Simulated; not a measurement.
The numbers below are computed, except where a source is named.
Question: All-electron atom: Np I in [Rn] 5f6 6d1 (not the ground configuration). Code: a radial shooting solver on a logarithmic mesh with Libxc functionals. Model: non-relativistic Kohn-Sham, BLYP, spin-polarised, spherical densities, point nucleus; open shells are filled with parallel spins first (spin-orbit coupling, left out, can overturn this in heavy ions); relativity is left out, which matters for an element this heavy. Some entries of the table are withheld. Estimate them.

orbital  occ.  eigenvalue (Ry)  r(max) (bohr)  <r> (bohr)
1s down     1        -7550.707        0.01080     0.01626
1s up       1        -7550.707        0.01080     0.01626
2s up       1        -1311.453        0.05840     0.06802
2s down     1        -1311.450        0.05840     0.06802
2p up       3        -1269.299        0.04518     0.05735
2p down     3        -1269.297        0.04518     0.05735
3s up       1        -330.7794         0.1577      0.1692
3s down     1        -330.7263         0.1577      0.1692
3p up       3        -310.1051         0.1477      0.1604
3p down     3        -310.0565         0.1477      0.1604
3d up       5        -271.4621         0.1151      0.1389
3d down     5        -271.4266         0.1151      0.1389
4s up       1        -83.06536         0.3436      0.3606
4s down     1        -83.04518         0.3436      0.3606
4p up       3        -73.49322         0.3402      0.3598
4p down     3        -73.47159         0.3402      0.3598
4d up       5        -55.63551         0.3275      0.3556
4d down     5        -55.60926         0.3275      0.3556
4f up       7        -30.87409         0.2774      0.3418
4f down     7        -30.83233         0.2775      0.3417
5s up       1        -17.46689         0.7063      0.7449
5s down     1        -17.27447         0.7051      0.7431
5p up       3        -13.75634         0.7279      0.7769
5p down     3        -13.55228         0.7263      0.7748
5d up       5         -7.27990         0.7825         (1)
5d down     5         -7.05305         0.7801         (2)
6s up       1         -2.16624            (3)       1.711
6s down     1         -1.98710            (4)       1.738
6p up       3         -1.19394          1.703       1.972
6p down     3         -1.04786          1.727       2.024
5f up       6         -0.13345         0.9854         (5)
6d up       1         -0.03949          2.769       5.215

Answer: 
(1) 5d up <r> (bohr): 0.8659
(2) 5d down <r> (bohr): 0.8634
(3) 6s up r(max) (bohr): 1.537
(4) 6s down r(max) (bohr): 1.549
(5) 5f up <r> (bohr): 1.411

Timing: the run behind this took 0.37 s on one thread (processor not recorded).
